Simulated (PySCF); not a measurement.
**Computed properties of CH₅Ge₂N, SMILES [CH]1=[N][GeH2][GeH2]1**

CH₅Ge₂N, SMILES [CH]1=[N][GeH2][GeH2]1. Coordinates come from a B3LYP-D3(BJ)/def2-SVP optimisation. The structure was generated by enumeration, and PubChem lists no compound with its InChIKey, so it may never have been made. The values are those of a single conformer. All values are computed for the isolated molecule unless a solvent is named; none is compared with measurement here.

**Structure.** The optimised structure has Cs symmetry. All 21 harmonic modes at B3LYP-D3(BJ)/def2-SVP (PySCF) are real, so it is a minimum. With heavy atoms numbered as in [CH:1]1=[N:2][GeH2:3][GeH2:4]1, the shortest bond between them is C1–N2 at 1.278 Å and the longest Ge3–Ge4 at 2.468 Å.

**Vibrations.** The strongest infrared lines (harmonic, unscaled, degenerate partners summed) lie at 2117 cm⁻¹ (168 km/mol, H 98 %), 2070 cm⁻¹ (159 km/mol, H 99 %), 872 cm⁻¹ (148 km/mol, H 96 %). The softest mode is at 189 cm⁻¹ and the zero-point energy is 31.6 kcal/mol.

**Electronic structure.** ωB97X/def2-TZVP (PySCF) places the frontier levels at -8.82 and 1.38 eV, a gap of 10.20 eV, and gives a dipole moment of 1.94 D and a mean polarisability of 80.1 bohr³. PBE/def2-TZVP (PySCF) at the same geometry gives -5.37 and -1.98 eV, so its gap is 6.81 eV narrower. An orbital gap is neither the optical nor the fundamental gap.

**Excitations.** TDA-CAM-B3LYP/def2-SVPD (PySCF) has S1 at 3.85 eV (322 nm, f = 0.000, dark); the most intense of the 10 singlets computed lies at 6.70 eV (f = 0.37). T1 (TDA) is at 3.13 eV, 0.72 eV under S1. TDA-PBE/def2-SVPD (PySCF) puts S1 at 3.70 eV. No vertical singlet excitation falls in the visible range (under 3.1 eV).

**NMR.** GIAO shifts at PBE0/pcSseg-1 (PySCF) (non-relativistic, atoms alike by connectivity averaged): ¹³C at 210.2 ppm against TMS; ¹H from 6.2 to 10.2 ppm against TMS.
